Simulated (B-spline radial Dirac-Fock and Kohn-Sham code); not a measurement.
Ionisation cross sections of Br⁺ by electron impact

System: the Br⁺ ion, 1s2 2s2 2p6 3s2 3p6 3d10 4s2 4p4.

These are calculated numbers from a radial finite-basis atomic code; the model is the relativistic binary-encounter-Bethe (RBEB) model with Dirac-Fock orbital kinetic energies; direct ionisation only. For shells bound by less than 100 eV the term U + B of the denominator is divided by n when n is 3 or more, and by 2 for n = 1, 2 in singly charged ions. Excitation-autoionisation and multiple ionisation are left out; it is a semi-empirical estimate, least reliable for totals near the maximum.

Orbital inputs (open shells are filled statistically over j, and the NIST value is set on the highest orbital of the configuration average):

| subshell | N | B (eV) | source of B | U (eV) |
| --- | --- | --- | --- | --- |
| 1s | 2 | 13576.9 | Dirac-Fock −ε | 17022.9 |
| 2s | 2 | 1837.9 | Dirac-Fock −ε | 3407.7 |
| 2p1/2 | 2 | 1649.3 | Dirac-Fock −ε | 3362.0 |
| 2p3/2 | 4 | 1601.4 | Dirac-Fock −ε | 3189.4 |
| 3s | 2 | 288.8 | Dirac-Fock −ε | 809.1 |
| 3p1/2 | 2 | 221.5 | Dirac-Fock −ε | 748.3 |
| 3p3/2 | 4 | 214.3 | Dirac-Fock −ε | 715.6 |
| 3d3/2 | 4 | 97.76 | Dirac-Fock −ε | 589.0 |
| 3d5/2 | 6 | 96.60 | Dirac-Fock −ε | 581.1 |
| 4s | 2 | 37.55 | Dirac-Fock −ε | 111.3 |
| 4p1/2 | 1.33 | 22.19 | NIST ionisation energy + computed splitting | 82.52 |
| 4p3/2 | 2.67 | 21.59 | NIST ionisation energy | 79.01 |

Q: What cross sections does the model give, and where is the maximum?

A: On this grid the total peaks at 100 eV with 1.38 × 10⁻¹⁶ cm², about 4.6 times the lowest threshold.

| T (eV) | total (b) | K shell (b) | L shell (b) | M shell (b) | N shell (b) |
| --- | --- | --- | --- | --- | --- |
| 30 | 4.63e+07 | – | – | – | 4.63e+07 |
| 40 | 8.46e+07 | – | – | – | 8.46e+07 |
| 50 | 1.10e+08 | – | – | – | 1.10e+08 |
| 70 | 1.33e+08 | – | – | – | 1.33e+08 |
| 100 | 1.38e+08 | – | – | 320000 | 1.37e+08 |
| 150 | 1.32e+08 | – | – | 5.49e+06 | 1.27e+08 |
| 200 | 1.22e+08 | – | – | 8.72e+06 | 1.14e+08 |
| 300 | 1.05e+08 | – | – | 1.19e+07 | 9.27e+07 |
| 500 | 8.08e+07 | – | – | 1.32e+07 | 6.76e+07 |
| 1000 | 5.27e+07 | – | – | 1.15e+07 | 4.12e+07 |
| 2000 | 3.23e+07 | – | 5150 | 8.34e+06 | 2.39e+07 |
| 3000 | 2.38e+07 | – | 17300 | 6.54e+06 | 1.72e+07 |
| 5000 | 1.59e+07 | – | 27700 | 4.63e+06 | 1.13e+07 |
| 10000 | 9.10e+06 | – | 30600 | 2.78e+06 | 6.29e+06 |
| 15000 | 6.53e+06 | 11.3 | 28000 | 2.03e+06 | 4.47e+06 |
| 20000 | 5.17e+06 | 49.5 | 25300 | 1.62e+06 | 3.52e+06 |
| 30000 | 3.73e+06 | 96.5 | 21100 | 1.18e+06 | 2.52e+06 |
| 50000 | 2.50e+06 | 128 | 16000 | 803000 | 1.68e+06 |
| 100000 | 1.52e+06 | 133 | 10900 | 493000 | 1.01e+06 |
| 200000 | 1.00e+06 | 120 | 7750 | 329000 | 668000 |
| 300000 | 835000 | 113 | 6650 | 275000 | 554000 |
| 1e+06 | 643000 | 111 | 5520 | 214000 | 423000 |
